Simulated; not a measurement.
All-electron atom: neutral selenium in [Ar] 3d10 4s2 4p4 (the NIST ground configuration).

All-electron calculation, scalar-relativistic Kohn-Sham, SCAN, spin-polarised, spherical densities, finite nucleus; open shells are filled with parallel spins first; meta-GGA in the generalised Kohn-Sham scheme; Fermi nuclear charge, rms radius 4.14 fm. Program: a radial shooting solver on a logarithmic mesh with Libxc functionals.

Energy parts (Ry):
| part | energy |
|---|---|
| total | -4861.20403 |
| kinetic | 4960.62529 |
| electron-nucleus | -11719.20096 |
| Hartree | 2074.24266 |
| exchange-correlation | -176.87102 |

Orbitals (lengths in bohr, moments of r in powers of bohr; r(max) is where P^2 peaks):
| orbital | occ. | eigenvalue (Ry) | <1/r> | r(max) |
|---|---|---|---|---|
| 1s up | 1 | -921.5639 | 34.55 | 0.02880 |
| 1s down | 1 | -921.5544 | 34.55 | 0.02880 |
| 2s up | 1 | -119.1625 | 7.649 | 0.1642 |
| 2s down | 1 | -119.1598 | 7.648 | 0.1643 |
| 2p up | 3 | -104.6330 | 7.474 | 0.1318 |
| 2p down | 3 | -104.6252 | 7.474 | 0.1318 |
| 3s up | 1 | -16.12852 | 2.493 | 0.5018 |
| 3s down | 1 | -16.11986 | 2.492 | 0.5019 |
| 3p up | 3 | -11.52538 | 2.337 | 0.5004 |
| 3p down | 3 | -11.51443 | 2.337 | 0.5006 |
| 3d up | 5 | -3.97787 | 2.029 | 0.4544 |
| 3d down | 5 | -3.96045 | 2.033 | 0.4544 |
| 4s up | 1 | -1.38425 | 0.7299 | 1.521 |
| 4s down | 1 | -1.22854 | 0.7329 | 1.498 |
| 4p up | 3 | -0.55344 | 0.5808 | 1.803 |
| 4p down | 1 | -0.40932 | 0.5681 | 1.818 |

The highest occupied level is 4p down at -5.569 eV. Summed over all electrons, <r^2> = 40.31 bohr^2, which gives a Langevin (diamagnetic) susceptibility term of -31.9 x 10^-6 cm^3/mol. The density falls to 0.001 e/bohr^3 at r = 4.25 bohr. The spin density at the nucleus is -0.1712 e/bohr^3 (1s -0.1871, 2s 0.1473, 3s 0.3456, 4s -0.4770). For comparison, the ionisation energy in NIST's Atomic Spectra Database is 9.752 eV (measured). In exact Kohn-Sham theory the highest level is minus the ionisation energy, but local and semilocal functionals leave it too shallow, through self-interaction and a potential that decays too fast; potentials with the right tail come closer. The electron density at the nucleus is 4.024e+04 e/bohr^3 (large components only).

Timing: the run behind this took 0.34 s of wall time on one thread (processor not recorded).
